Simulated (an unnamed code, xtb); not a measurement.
CH2BF2−: which of two isomers lies lower

Structure I: `F/[BH-]=C\F`, a singlet. Structure II: `F/[BH-]=C/F`, a singlet. Both are isolated ions in the gas phase, relaxed with B3LYP-D3(BJ)/def2-SVPD.

I (Å):

| atom | x (Å) | y (Å) | z (Å) |
| --- | --- | --- | --- |
| C | 0.8746 | 0.7236 | -0.1790 |
| B | -0.4511 | 0.1445 | -0.1956 |
| F | 2.0059 | 0.1479 | -0.8322 |
| F | -0.8006 | -1.0544 | -0.8527 |
| H | 1.1875 | 1.6474 | 0.3159 |
| H | -1.3788 | 0.6910 | 0.3864 |

II (Å):

```yaml
atoms:
  - { symbol: C, position_ang: [-1.8245, 0.7847, -1.4167] }
  - { symbol: B, position_ang: [-3.0604, 0.8349, -0.6667] }
  - { symbol: F, position_ang: [-3.0691, 1.2050, 0.7052] }
  - { symbol: F, position_ang: [-1.7915, 0.4152, -2.7973] }
  - { symbol: H, position_ang: [-4.1685, 0.5771, -1.1132] }
  - { symbol: H, position_ang: [-0.8009, 0.9993, -1.0915] }
```

Energies in hartree; the thermal terms are from B3LYP-D3(BJ)/def2-SVPD harmonic frequencies (ideal gas, rigid rotor, one conformer each, 298.15 K, 1 atm) and include the zero-point energy:

|  | I | II |
| --- | --- | --- |
| E, CCSD(T)/def2-SVPD | −263.093478 | −263.091480 |
| E, MP2/def2-SVPD | −263.051226 | −263.048956 |
| E, MP2/def2-TZVPPD | −263.514951 | −263.512318 |
| zero-point energy | 0.031141 | 0.030891 |
| H(298 K) − E | 0.036389 | 0.036253 |
| G(298 K) − E | 0.004377 | 0.004298 |

Task: Correct the CCSD(T) difference for the basis set by the MP2 change, then work out ΔE, ΔE₀, ΔH and ΔG for I → II in kcal/mol (1 Eh = 627.51 kcal/mol) and the equilibrium ratio [II]/[I].

Result: 1. Differences II − I: CCSD(T) +0.001998, MP2 in the small set +0.002270, MP2 in the large set +0.002633 Eh.
2. ΔE = +0.001998 + (+0.002633 − (+0.002270)) = +0.002361 Eh = +1.48 kcal/mol.
3. ΔE₀ = ΔE + ΔZPE = +0.002361 + (−0.000250) Eh = +1.32 kcal/mol.
4. ΔH = ΔE + (−0.000136) Eh = +1.40 kcal/mol.
5. ΔG = ΔE + (−0.000079) Eh = +1.43 kcal/mol, so ΔS = (ΔH − ΔG)/T = −0.5 J/(mol K).
6. kT = 0.9442 mEh, so K = [II]/[I] = exp(−ΔG/kT) = exp(−2.42) ≈ 0.089.

Structure I is favoured at this temperature. An error of 1 kcal/mol in ΔG would change K by a factor of 5.4. GFN2-xTB gave ΔE the other sign. Mirror images and further conformers aren't counted.

As drawn, both hold the same kinds of bond in the same numbers.

Other levels gave ΔE = −2.0 (GFN2-xTB); +1.2 (HF/STO-3G, GFN2-xTB geometries); +1.3 (r2SCAN-D4/def2-SVPD, GFN2-xTB geometries); +1.2 (B3LYP-D3(BJ)/def2-SVPD); +1.3 (HF/def2-SVPD); +1.4 (MP2/def2-SVPD); +1.3 (CCSD(T)/def2-SVPD) kcal/mol. The correlated steps freeze 4 core orbitals. Programs: unnamed code, xtb 6.7.1.

Wall times with 6 atoms in the input: unnamed code (11 runs), 0.08 to 37 s each. They ran on one thread of Intel Xeon 6975P-C (Granite Rapids). The times give a sense of scale. The hosts were shared with other jobs. The unnamed code was a development build.
